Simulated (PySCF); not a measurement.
Field gradients from PBE0/pcSseg-1 densities (PySCF, non-relativistic) at GFN2-xTB geometries, isolated species, one conformer each; χzz is the principal value of largest magnitude, with Q(14N) = 0.02044 b. GFN2-xTB bond lengths can be off by several hundredths of an ångström, more for odd bonds, and the gradients follow them. The small basis limits the accuracy of the gradients.

Task: These 14N couplings (χzz in MHz, η) are listed in rising order: (-6.096, 0.04); (-5.528, 0.40); (-5.275, 0.33); (-5.029, 0.36); (-2.798, 0.30); (-1.739, 0.27). Assign them to: N4 (silicon-bound nitrogen) in `[CH3:1][CH2:2][Si@@H:3]([NH:4][CH3:5])[S:6][SiH2:7][NH2:8]`; the pyridine-type nitrogen of `CCc1cpcnc1C`; N6 (ring nitrogen) in `[O:1]=[CH:2][n+:3]1[cH:4][cH:5][nH:6][cH:7]1`; the pyrrole-type nitrogen of `Cc1cn(C)cp1`; N9 (pyridine-type nitrogen) in `[CH:1]#[C:2][CH2:3][n:4]1[n:5][cH:6][c:7]([SiH3:8])[n:9]1`; the aniline-type nitrogen of `CN(C)c1cccpc1`.

Result: -6.096 MHz, η 0.04: the aniline-type nitrogen of `CN(C)c1cccpc1`; -5.528 MHz, η 0.40: the pyridine-type nitrogen of `CCc1cpcnc1C`; -5.275 MHz, η 0.33: N9 (pyridine-type nitrogen) in `[CH:1]#[C:2][CH2:3][n:4]1[n:5][cH:6][c:7]([SiH3:8])[n:9]1`; -5.029 MHz, η 0.36: N4 (silicon-bound nitrogen) in `[CH3:1][CH2:2][Si@@H:3]([NH:4][CH3:5])[S:6][SiH2:7][NH2:8]`; -2.798 MHz, η 0.30: the pyrrole-type nitrogen of `Cc1cn(C)cp1`; -1.739 MHz, η 0.27: N6 (ring nitrogen) in `[O:1]=[CH:2][n+:3]1[cH:4][cH:5][nH:6][cH:7]1`.

All sites together:

| nucleus | site | Vzz (au) | η | χzz (MHz) |
| --- | --- | --- | --- | --- |
| 14N | N4 (silicon-bound nitrogen) in [CH3:1][CH2:2][Si@@H:3]([NH:4][CH3:5])[S:6][SiH2:7][NH2:8] | -1.047 | 0.36 | -5.029 |
| 14N | the pyridine-type nitrogen of CCc1cpcnc1C | -1.151 | 0.40 | -5.528 |
| 14N | N6 (ring nitrogen) in [O:1]=[CH:2][n+:3]1[cH:4][cH:5][nH:6][cH:7]1 | -0.362 | 0.27 | -1.739 |
| 14N | the pyrrole-type nitrogen of Cc1cn(C)cp1 | -0.583 | 0.30 | -2.798 |
| 14N | N9 (pyridine-type nitrogen) in [CH:1]#[C:2][CH2:3][n:4]1[n:5][cH:6][c:7]([SiH3:8])[n:9]1 | -1.098 | 0.33 | -5.275 |
| 14N | the aniline-type nitrogen of CN(C)c1cccpc1 | -1.269 | 0.04 | -6.096 |

Time and hardware: 6 timed runs behind this (PBE0/pcSseg-1 NMR shielding; inputs of 12 to 22 atoms) needed 13 s to 2.3 min of wall time each (median 71 s), on one thread of Arm Neoverse N1 or Arm Neoverse V1 (where recorded). Some hosts were shared with other jobs, which can slow a run.
